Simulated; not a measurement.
**What each rung costs, and what it gives**

Saddle point of CH$_{5}$AlOS, closed shell (CH₅AlOS ([CH3][Al]([OH])[SH]) → AlHSO ([OH][Al][S]) + CH₄; bonds formed: C2–H4; bonds broken: Al1–C2, S3–H4), PBE0-D4/def2-TZVP structure:

```xyz
9
angstrom
Al -0.4798 -0.5218 -0.6331
C 0.5220 0.5029 0.8904
S -1.2621 -2.0441 0.5181
H -0.2282 -0.6724 1.0744
O -0.2200 0.3116 -2.0717
H 0.6685 0.4033 1.9689
H 0.0507 1.4791 0.7335
H 1.5207 0.4891 0.4413
H -0.5718 0.0524 -2.9219
```

Barriers are electronic and count from the start structure reached by relaxing down the imaginary mode.

Computed with an electronic-structure code (basis: as named in each row); correlated methods freeze the cores. B3LYP uses VWN-RPA correlation. Extrapolation: Hartree–Fock as exp(−7.88 √X), correlation as X^−2.97.

Times are rough, for one single point on 4 threads of a shared host (Arm Neoverse V1).

The estimate by CCSD(T) at an estimated basis limit (MP2 extrapolated from triple and quadruple zeta, plus CCSD(T) − MP2 in triple zeta) is 48.19 kcal/mol.

| method | basis | time (s) | barrier (kcal/mol) | method less estimate |
| --- | --- | --- | --- | --- |
| HF | STO-3G | under 1 | 125.29 | 77.10 |
| PBE-D4 | STO-3G | under 1 | 80.45 | 32.26 |
| SPW92 | def2-SVP | under 1 | 35.50 | -12.69 |
| PBE-D4 | def2-SVP | under 1 | 39.96 | -8.22 |
| B3LYP-D4 | 6-31G | under 1 | 50.64 | 2.45 |
| PBE0-D4 | def2-SVP | under 1 | 44.48 | -3.70 |
| SPW92 | def2-TZVPP | 1 | 35.69 | -12.50 |
| PBE-D4 | def2-TZVPP | 2 | 40.06 | -8.12 |
| BLYP-D4 | def2-TZVPP | 2 | 43.92 | -4.26 |
| CCSD(T) | def2-SVP | 2 | 51.61 | 3.42 |
| B3LYP-D4 | def2-TZVPP | 2 | 47.07 | -1.11 |
| BHLYP-D4 | def2-TZVPP | 2 | 52.27 | 4.08 |
| PBE0-D4 | def2-TZVPP | 2 | 44.27 | -3.91 |
| CAM-B3LYP-D4 | def2-TZVPP | 2 | 49.64 | 1.45 |
| r2SCAN-D4 | def2-TZVPP | 4 | 42.22 | -5.97 |
| r2SCAN0-D4 | def2-TZVPP | 4 | 45.38 | -2.80 |
| B2PLYP | def2-TZVPP | 4 | 47.84 | -0.35 |
| PBE-QIDH | def2-TZVPP | 4 | 47.19 | -1.00 |
| wB97M-V | def2-SVP | 4 | 48.94 | 0.75 |
| RPA on PBE | def2-TZVPP | 5 | 49.54 | 1.35 |
| wB97X-V | def2-TZVPP | 6 | 50.04 | 1.86 |
| B97M-V | def2-TZVPP | 6 | 45.36 | -2.82 |
| wB97M-V | def2-TZVPP | 7 | 48.68 | 0.49 |
| MP2 | def2-QZVPP | 14 | 46.29 | -1.90 |
| CCSD(T) | def2-TZVPP | 52 | 49.36 | 1.17 |

All methods are single points on the PBE0-D4 structures.

No T1 diagnostic of these runs exceeds 0.016.

Labels in which every atom is bracketed show which atoms are joined, not bond orders.
